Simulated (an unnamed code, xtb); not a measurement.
H5In2N: which of two structures lies lower

We compare I, a singlet given by its coordinates, with II, a singlet given by its coordinates. Both are isolated molecules in the gas phase, relaxed with PBE0-D3(BJ)/def2-SVP.

I (Å):

```yaml
atoms:
  - { symbol: In, position_ang: [1.3431, 0.5912, 0.4181] }
  - { symbol: In, position_ang: [-0.2495, -1.5668, -0.4810] }
  - { symbol: N, position_ang: [1.8563, -1.1874, -1.0684] }
  - { symbol: H, position_ang: [2.0420, -0.9649, -2.0469] }
  - { symbol: H, position_ang: [2.5577, -1.8718, -0.7836] }
  - { symbol: H, position_ang: [2.8248, 1.5528, 0.5014] }
  - { symbol: H, position_ang: [-1.3198, -1.1256, -1.7563] }
  - { symbol: H, position_ang: [-0.3362, -2.8587, 0.6549] }
```

Close contacts (Å): In1–In2 2.83, In1–N3 2.37, In2–N3 2.22, In1–H6 1.77, In2–H7 1.72, In2–H8 1.72, N3–H4 1.02, N3–H5 1.02.

II (Å):

```xyz
8

In    0.9841   -0.9089   -0.4486
In    0.5619   -2.9291    1.5386
N     1.3293    0.5035   -1.8979
H     1.1915    0.1211   -2.8333
H     2.2904    0.8433   -1.8677
H    -0.5991   -1.8075   -0.1945
H     1.8611   -2.5821   -0.2091
H     1.1843   -0.6491    1.3596
```

Close contacts (Å): In1–In2 2.87, In1–N3 2.05, In1–H6 1.84, In1–H7 1.90, In1–H8 1.84, In2–H6 2.37, In2–H7 2.21, In2–H8 2.37, N3–H4 1.02, N3–H5 1.02.

**Question.** Estimate E(II) − E(I) at the level CCSD(T)/def2-TZVP.

**Answer.** Too close to call at this level: CCSD(T)/def2-TZVP gives E(II) − E(I) = +0.38 kcal/mol.

The same difference at several levels:

| level | geometry | E(II) − E(I) (kcal/mol) | departure from the last row (kcal/mol) | job, with rough time for the two |
| --- | --- | --- | --- | --- |
| PBE0-D3(BJ)/def2-SVP | PBE0-D3(BJ)/def2-SVP | +1.68 | +1.30 | optimisation, 20 s |
| HF/def2-TZVP | PBE0-D3(BJ)/def2-SVP | +3.74 | +3.36 | part of the CCSD(T) run |
| MP2/def2-TZVP | PBE0-D3(BJ)/def2-SVP | −0.26 | −0.64 | part of the CCSD(T) run |
| CCSD(T)/def2-TZVP | PBE0-D3(BJ)/def2-SVP | +0.38 |  | single point, 45 s |

The largest departure from CCSD(T)/def2-TZVP is that of HF/def2-TZVP, 3.36 kcal/mol. Levels run at GFN2-xTB geometries aren't shown.

With harmonic frequencies from PBE0-D3(BJ)/def2-SVP (ideal gas, rigid rotor, one conformer each, 298.15 K, 1 atm): on the last row, ΔE + ΔZPE = −0.26, ΔH = −0.13, ΔG = −0.96 kcal/mol.

The correlated steps freeze 9 core orbitals; the filled d shell of In is correlated, in a basis made for valence electrons. Atoms past krypton carry core potentials in the def2 sets and no spin–orbit term is included. Codes used: unnamed code; the last row on 2 threads of Intel(R) Xeon(R) 6975P-C (Granite Rapids) on a shared host.
